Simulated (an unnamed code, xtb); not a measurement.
# Relative energy of two structures of CH3FMg2O

We compare X, a singlet given by its coordinates, with Y, `C[O][Mg][Mg][F]`, a singlet. Both are isolated molecules in the gas phase, relaxed with PBE-D3(BJ)/def2-SVP.

X (Å):

```xyz
8

C     1.0265   -0.0777    1.7680
F    -2.0025   -1.0875    2.0466
Mg   -1.4013   -0.1514    3.6426
Mg   -0.6542   -1.1915    0.6797
O     0.3400    0.1605    2.8791
H    -2.2445    0.1770    5.0888
H     1.8707   -0.8042    1.8302
H     1.2726    0.7947    1.1178
```

Close contacts (Å): C1–Mg4 2.29, C1–O5 1.33, F2–Mg3 1.95, F2–Mg4 1.92, Mg3–O5 1.93, C1–H7 1.12, C1–H8 1.12, Mg3–H6 1.71.

Y (Å):

```xyz
8

C    -0.4956   -1.4065    1.2627
F     3.9332    1.4347   -4.4151
Mg    1.3205   -0.2364   -1.0692
Mg    2.9114    0.7825   -3.1073
O     0.2936   -0.8976    0.2480
H    -0.9416   -2.3972    0.9974
H     0.0781   -1.5601    2.2103
H    -1.3505   -0.7309    1.5150
```

Task: Which of the two would you expect CCSD(T)/def2-SVP + ΔMP2/def2-TZVPP electronic energies to favour?

Result: Structure Y; the calculation gives E(Y) − E(X) = −56.3 kJ/mol.

How the difference moves with the method:

| level | geometry | E(Y) − E(X) (kJ/mol) | departure from the last row (kJ/mol) | job, with rough time for the two |
| --- | --- | --- | --- | --- |
| PBE-D3(BJ)/def2-SVP | PBE-D3(BJ)/def2-SVP | −38.6 | +17.7 | optimisation, 53 s |
| HF/def2-SVP | PBE-D3(BJ)/def2-SVP | −129.0 | −72.7 | part of the CCSD(T) run |
| MP2/def2-SVP | PBE-D3(BJ)/def2-SVP | −69.5 | −13.2 | part of the CCSD(T) run |
| CCSD(T)/def2-SVP | PBE-D3(BJ)/def2-SVP | −60.9 | −4.6 | single point |
| CCSD(T)/def2-SVP + ΔMP2/def2-TZVPP | PBE-D3(BJ)/def2-SVP | −56.3 |  | single point, 67 s |

None of the levels shown reverses the order. The largest departure from CCSD(T)/def2-SVP + ΔMP2/def2-TZVPP is that of HF/def2-SVP, 72.7 kJ/mol. Levels run at GFN2-xTB geometries aren't shown. The last row adds to CCSD(T) the change of the MP2 difference between the two basis sets, here +4.6 kJ/mol.

With harmonic frequencies from PBE-D3(BJ)/def2-SVP (ideal gas, rigid rotor, one conformer each, 200 K, 1 atm): on the last row, ΔE + ΔZPE = −41.0 kJ/mol. A mode under 50 cm⁻¹ makes harmonic enthalpies and free energies unreliable, so none is given.

The correlated steps freeze 5 core orbitals; the last core shell of Mg is correlated, in a basis made for valence electrons. Codes used: unnamed code; the last row on 1 thread of Arm Neoverse V1 on a shared host.

Cost: 14 timed runs behind this (inputs of 8 atoms), on one thread of Arm Neoverse V1. The machines were shared with other jobs. The unnamed code was a development build.
